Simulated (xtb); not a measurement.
Someone meant to run GFN2-xTB run with xtb on cyclohexanone (C6H10O), singlet, at a GFN2-xTB geometry.

The xtb input:
```
$ xtb mol.xyz --gfn 2 --chrg 1 --uhf 0 --json

# file mol.xyz
17

O      2.25319886     0.38747361    -0.15059007
C      1.11141593     0.21481818     0.19248471
C      0.10583456     1.33600325     0.31546258
C     -1.14762441     1.02516163    -0.50667753
C     -1.74025140    -0.31820921    -0.09700492
C     -0.71145930    -1.42655699    -0.28893100
C      0.54707611    -1.14425040     0.53574342
H     -0.16716421     1.43383899     1.36918106
H      0.56339300     2.27052471    -0.01264100
H     -1.88087258     1.82167185    -0.36534325
H     -0.88337911     0.99815491    -1.56614608
H     -2.62673309    -0.52931101    -0.69820774
H     -2.04747157    -0.27979996     0.95085283
H     -1.13173332    -2.38929918     0.00864923
H     -0.44034152    -1.49219443    -1.34496861
H      1.30660714    -1.90714075     0.35839349
H      0.29215540    -1.14803285     1.59848700
```

Output, abridged:

```
   ID    Z sym.   atoms
    1    8 O      1
    2    6 C      2-7
    3    1 H      8-17

           -------------------------------------------------
          |                Calculation Setup                |
           -------------------------------------------------

           -------------------------------------------------
          |                 G F N 2 - x T B                 |
           -------------------------------------------------

          ...................................................
          :                      SETUP                      :
          :.................................................:
          :  # basis functions                  38          :
          :  # atomic orbitals                  38          :
          :  # shells                           24          :
          :  # electrons                        39          :
          :  max. iterations                   250          :
          :  Hamiltonian                  GFN2-xTB          :
          :  restarted?                      false          :
          :  GBSA solvation                  false          :
          :  PC potential                    false          :
          :  electronic temp.          300.0000000     K    :
          :  accuracy                    1.0000000          :
          :  -> integral cutoff          0.2500000E+02      :
          :  -> integral neglect         0.1000000E-07      :
          :  -> SCF convergence          0.1000000E-05 Eh   :
          :  -> wf. convergence          0.1000000E-03 e    :
          :  Broyden damping             0.4000000          :
          :  net charge                          1          :
          :  unpaired electrons                  0          :
          ...................................................

 iter      E             dE          RMSdq      gap      omega  full diag
   1    -21.7536242 -0.217536E+02  0.348E+00    4.44       0.0  T
   2    -21.7960403 -0.424161E-01  0.202E+00    3.33       1.0  T
   3    -21.7913164  0.472385E-02  0.121E+00    3.85       1.0  T
   4    -21.8020758 -0.107594E-01  0.545E-01    3.49       1.0  T
   5    -21.8063674 -0.429162E-02  0.140E-01    3.53       1.0  T
   6    -21.8065985 -0.231118E-03  0.616E-02    3.56       1.0  T
   7    -21.8066032 -0.472489E-05  0.269E-02    3.55       1.0  T
   8    -21.8066089 -0.563903E-05  0.385E-03    3.55       6.3  T
   9    -21.8066089 -0.558650E-07  0.196E-03    3.56      12.4  T
[...]
         :: total energy             -21.517950271475 Eh    ::
[...]

Wiberg/Mayer (AO) data.
largest (>0.10) Wiberg bond orders for each atom

 ---------------------------------------------------------------------------
     #   Z sym  total        # sym  WBO       # sym  WBO       # sym  WBO
 ---------------------------------------------------------------------------
     1   8 O    2.380 --     2 C    1.953
     2   6 C    3.891 --     1 O    1.953     7 C    0.902     3 C    0.902
     3   6 C    3.946 --     4 C    1.017     9 H    0.938     8 H    0.922
                             2 C    0.902
     4   6 C    3.978 --     3 C    1.017     5 C    0.982    11 H    0.960
                            10 H    0.873
     5   6 C    3.979 --     4 C    0.982     6 C    0.982    13 H    0.970
                            12 H    0.963
     6   6 C    3.978 --     7 C    1.017     5 C    0.982    15 H    0.960
                            14 H    0.873
     7   6 C    3.946 --     6 C    1.017    16 H    0.938    17 H    0.922
                             2 C    0.902
     8   1 H    0.983 --     3 C    0.922
     9   1 H    0.982 --     3 C    0.938
    10   1 H    0.973 --     4 C    0.873
    11   1 H    0.991 --     4 C    0.960
    12   1 H    0.990 --     5 C    0.963
    13   1 H    0.993 --     5 C    0.970
    14   1 H    0.973 --     6 C    0.873
    15   1 H    0.991 --     6 C    0.960
    16   1 H    0.982 --     7 C    0.938
    17   1 H    0.983 --     7 C    0.922
 ---------------------------------------------------------------------------

Topologies differ in total number of bonds
Writing topology from bond orders to xtbtopo.mol

molecular dipole:
                 x           y           z       tot (Debye)
 q only:       -1.085      -0.162       0.345
   full:       -1.051      -0.150       0.414       2.897
molecular quadrupole (traceless):
                xx          xy          yy          xz          yz          zz
 q only:       -2.283      -1.300       5.909       2.320      -0.458      -3.625
  q+dip:       -4.262      -1.765       6.220       1.834      -0.431      -1.958
   full:       -4.450      -1.768       6.408       2.535      -0.323      -1.958

           -------------------------------------------------
          | TOTAL ENERGY              -21.517950271475 Eh   |
          | GRADIENT NORM               0.074349673246 Eh/α |
          | HOMO-LUMO GAP               3.554610220322 eV   |
           -------------------------------------------------

normal termination of xtb
```

Q: Find the mistake and give the fix.

A: The charge was typed as 1. The run ends without an error, but with the wrong result: -21.51795 Eh against -22.01905 Eh for the correct input (314.4 kcal/mol). Signs: gap 3.55 eV in place of 3.83 eV; gradient norm 0.074 Eh/bohr in place of 0.000 Eh/bohr. Mend: --chrg 0.
```diff
-$ xtb mol.xyz --gfn 2 --chrg 1 --uhf 0 --json
+$ xtb mol.xyz --gfn 2 --chrg 0 --uhf 0 --json
```
